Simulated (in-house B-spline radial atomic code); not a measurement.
Ionisation energies with and without relativity, with size and susceptibility from the Dirac run. Dirac energy differences include first-order Breit, QED and recoil terms. NIST's values go from ground level to ground level; the uncertainty of those that are theory runs from under 0.1 % in few-electron ions to several per cent in heavy many-electron ones. Computed with an all-electron radial atomic-structure program (B-spline basis): non-relativistic Hartree-Fock and Dirac-Hartree-Fock, averages of the configuration (point nuclei without relativity, finite nuclei with it).

```tsv
ion	configuration	configuration after	ionisation non-relativistic (eV)	ionisation Dirac Breit and QED (eV)	tabulated value (eV)	tabulated kind	radius at density 0.001 (bohr)	diamagnetic susceptibility (10⁻⁶ cm³/mol)
Mg4+	[He] 2s2 2p4	[He] 2s2 2p3	144.44	144.43	141.33	semi-empirical	1.875	-2.2546
Ca4+	[Ne] 3s2 3p4	[Ne] 3s2 3p3	?	?	?	semi-empirical	?	?
Sr4+	[Ar] 3d10 4s2 4p4	[Ar] 3d10 4s2 4p3	?	?	?	semi-empirical	?	?
Ba4+	[Kr] 4d10 5s2 5p4	[Kr] 4d10 5s2 5p3	58.59	59.08	58	tabulated theory	3.407	-26.585
Ra4+	[Xe] 4f14 5d10 6s2 6p4	[Xe] 4f14 5d10 6s2 6p3	53.42	54.98	52.9	tabulated theory	3.576	-36.16
```

(1) Fill in the row of Ca4+.

(2) Fill in the row of Sr4+.

## Answers

(1) ionisation non-relativistic (eV): 85.29; ionisation Dirac Breit and QED (eV): 85.32; tabulated value (eV): 84.34; radius at density 0.001 (bohr): 2.655; diamagnetic susceptibility (10⁻⁶ cm³/mol): -8.0547.

(2) ionisation non-relativistic (eV): 70.78; ionisation Dirac Breit and QED (eV): 71.01; tabulated value (eV): 70.7; radius at density 0.001 (bohr): 3; diamagnetic susceptibility (10⁻⁶ cm³/mol): -14.964.

Cost: 20 timed runs behind this needed 0.02 to 1.8 s of wall time each (median 0.39 s), on one thread (processor not recorded).
